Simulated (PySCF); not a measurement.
C2H7FO2Si, SMILES C[C@@H](O)[Si@@H](O)F. Heavy atoms are numbered as in [CH3:1][C@@H:2]([OH:3])[Si@@H:4]([OH:5])[F:6]. Hydrogens are named by the atom that carries them.

The structure is a stationary point at PBE0-D3(BJ)/def2-SVP. The structure was generated by enumeration; whether it is a known compound was not checked. Other conformers were not sampled.

Method: B3LYP/def2-TZVP run with PySCF.

Atomic charges (e), one atom of each kind:

| atom | Mulliken | IAO | meta-Löwdin |
|---|---|---|---|
| C1 (CH3) | -0.35 | -0.41 | -0.32 |
| C2 (CH) | 0.02 | -0.20 | -0.12 |
| O3 (OH) | -0.45 | -0.56 | -0.54 |
| Si4 (SiH) | 0.69 | 1.40 | 1.25 |
| O5 (OH) | … | -0.79 | -0.75 |
| F6 | … | -0.55 | -0.52 |
| H on C1 | 0.12 | 0.15 | 0.12 |
| H on C2 | … | 0.13 | 0.10 |
| H on O3 | … | 0.36 | 0.34 |
| H on Si4 | -0.08 | -0.18 | -0.14 |
| H on O5 | … | 0.37 | 0.36 |

Question: What belongs in the gaps? (An estimate is asked for; the answer gives what the named calculation found.)

Answer: 
- O5 (OH), Mulliken: -0.53
- F6, Mulliken: -0.35
- H on C2, Mulliken: 0.08
- H on O3, Mulliken: 0.31
- H on O5, Mulliken: 0.32

Question: Give the Mayer and Wiberg (Löwdin basis) orders of the bonds. (Estimate from the structure and the level; the computed values follow.)

Answer: 
```
bond    Mayer  Wiberg
------  -----  ------
C1–C2    0.96    1.30
C2–O3    0.97    1.53
C2–Si4   0.98    1.02
Si4–O5   1.20    1.70
Si4–F6   1.03    1.64
```
